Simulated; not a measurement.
Os IV, configuration [Xe] 4f14 5d5 (the NIST ground configuration).

All-electron calculation, Dirac Kohn-Sham, SOGGA, spin-unpolarised, spherical densities, finite nucleus; open shells fill j = l - 1/2 first; Fermi nuclear charge, rms radius 5.4126 fm. Program: a radial shooting solver on a logarithmic mesh with Libxc functionals.

Energy parts (eV):
part                       energy
total                  -469971.32
kinetic                 533163.31
electron-nucleus      -1175310.56
Hartree                 181274.20
exchange-correlation     -9098.27

Orbitals (lengths in bohr, moments of r in powers of bohr; r(max) is where P^2 peaks):
orbital	occ.	eigenvalue (eV)	<1/r>	r(max)	<r^2>	<r>
1s1/2	2	-73738.81	90.38	0.01103	0.0004338	0.01774
2s1/2	2	-12859.05	22.08	0.06362	0.006589	0.07428
2p1/2	2	-12316.94	22.05	0.04711	0.004686	0.06131
2p3/2	4	-10786.64	18.31	0.05416	0.005881	0.06950
3s1/2	2	-3015.231	8.107	0.1791	0.04293	0.1935
3p1/2	2	-2771.875	8.025	0.1674	0.03928	0.1835
3p3/2	4	-2438.197	7.054	0.1819	0.04580	0.1986
3d3/2	4	-2029.008	6.950	0.1421	0.03534	0.1735
3d5/2	6	-1956.702	6.724	0.1461	0.03712	0.1781
4s1/2	2	-659.8069	3.417	0.4054	0.2108	0.4319
4p1/2	2	-557.5716	3.308	0.4044	0.2163	0.4358
4p3/2	4	-479.1125	2.970	0.4345	0.2507	0.4694
4d3/2	4	-311.0014	2.760	0.4295	0.2698	0.4825
4d5/2	6	-296.4660	2.680	0.4390	0.2824	0.4939
4f5/2	6	-83.6333	2.258	0.4030	0.3758	0.5521
4f7/2	8	-80.8256	2.226	0.4078	0.3872	0.5603
5s1/2	2	-121.4044	1.351	0.9144	1.134	1.005
5p1/2	2	-89.7440	1.226	0.9736	1.353	1.094
5p3/2	4	-77.3461	1.107	1.055	1.601	1.190
5d3/2	4	-35.3743	0.8163	1.304	2.909	1.586
5d5/2	1	-34.1046	0.7913	1.341	3.076	1.631
6s1/2	0	-30.1070	0.5212	2.227	6.764	2.462
6p1/2	0	-22.9993	0.4469	2.567	9.084	2.851
6p3/2	0	-21.2665	0.4152	2.776	10.40	3.053

The highest occupied level is 5d5/2 at -34.105 eV. The density falls to 0.001 e/bohr^3 at r = 3.39 bohr.

Timing: the run behind this took 0.24 s (wall time) on one thread (processor not recorded).
